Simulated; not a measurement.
Species: Ds. Configuration: [Rn] 5f14 6d9 7s1 (a chosen configuration; the ground configuration is not known).

Calculated with a radial shooting solver on a logarithmic mesh with Libxc functionals: scalar-relativistic Kohn-Sham, XLYP, spin-unpolarised, spherical densities, point nucleus.

Energy parts (hartree):
total: -44805.3066
kinetic: 59353.7830
electron-nucleus: -119524.7558
Hartree: 16030.2333
exchange-correlation: -664.5671

Orbitals (lengths in bohr, moments of r in powers of bohr; r(max) is where P^2 peaks; r(90%) holds 90 % of the orbital's charge):
orbital  occ.  eigenvalue (hartree)      <r^2>   <1/r>  r(90%)    r(max)
1s          2             -6771.329  0.0001479   182.8  0.0192  0.005464
2s          2             -1366.362   0.002159   42.99  0.0670   0.03530
2p          6             -1032.091   0.002233   30.60  0.0700   0.03265
3s          2             -363.8678    0.01406   15.30   0.163    0.1021
3p          6             -274.6483    0.01680   11.96   0.180    0.1106
3d         10             -219.9289    0.01431   10.80   0.171   0.09151
4s          2             -102.6012    0.06297   6.673   0.338    0.2265
4p          6             -73.79618    0.07956   5.423   0.381    0.2531
4d         10             -52.96620    0.08582   4.857   0.402    0.2558
4f         14             -33.32663    0.07805   4.502   0.396    0.2160
5s          2             -25.92278     0.2449   3.144   0.658    0.4528
5p          6             -16.42020     0.3294   2.567   0.767    0.5186
5d         10              -8.91375     0.4267   2.186   0.885    0.5715
6s          2              -4.38613      1.049   1.406    1.37    0.9070
5f         14              -2.03735     0.6615   1.729    1.14    0.6397
6p          6              -1.93119      1.697   1.067    1.76     1.109
7s          1              -0.29604      8.030  0.4796    3.94     2.211
6d          9              -0.20550      4.557  0.6714    3.05     1.494

The highest occupied level is 6d at -5.592 eV. The density falls to 0.001 e/bohr^3 at r = 4.46 bohr.

The calculation behind this took 0.31 s on one thread (processor not recorded).
